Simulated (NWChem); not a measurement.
```tsv
	SMILES	formula	geometry optimised at
A	[NH2][Cd][I]	CdNH2I	PBE0/def2-SVP
B	[Br][InH2]	InH2Br	PBE0/def2-SVP
C	[Br][InH][Br]	InHBr2	PBE0/def2-SVP
D	[Cl][InH][Br]	InHBrCl	PBE0/def2-SVP
```

Problem. Rank by static isotropic polarisability, lowest first, as NWChem gives it at PBE0/def2-SVPD; def2 core potentials past Kr. Flexible species stand in one conformer each, which need not be the lowest.

Solution. B (61.2 bohr³), D (72.9 bohr³), A (77.9 bohr³), C (82.0 bohr³)
